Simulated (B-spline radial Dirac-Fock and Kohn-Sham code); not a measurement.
# Scattering functions of Sc¹¹⁺

System: scandium as Sc¹¹⁺, configuration [He] 2s2 2p6.

Model: relativistic Hartree-Fock (Dirac-Fock) wave functions, averaged over the configuration. Program: a radial B-spline solver. f₀ is the Fourier transform of the spherical electron density, S the Waller-Hartree incoherent function, and s = sin θ/λ.

```
s (Å⁻¹)      f₀      S
      0  10.000  0.000
   0.04   9.989  0.013
   0.05   9.983  0.020
   0.06   9.975  0.029
   0.07   9.966  0.040
   0.08   9.955  0.052
    0.1   9.930  0.081
   0.13   9.883  0.136
   0.15   9.844  0.180
   0.19   9.752  0.287
   0.23   9.639  0.416
   0.28   9.472  0.606
   0.35   9.192  0.921
   0.43   8.816  1.338
   0.52   8.335  1.861
   0.64   7.630  2.606
   0.78   6.767  3.487
   0.96   5.678  4.550
   1.17   4.542  5.606
   1.43   3.427  6.604
   1.75   2.494  7.434
   2.15   1.832  8.072
   2.63   1.446  8.548
```

f₀ starts at the number of electrons, 10, and has fallen to half at s ≈ 1.09 Å⁻¹. The sum of ⟨r²⟩ over the electrons is 0.9492 bohr².

Values without a named source are computed, but for edge energies of neutral atoms, which are taken from tables.
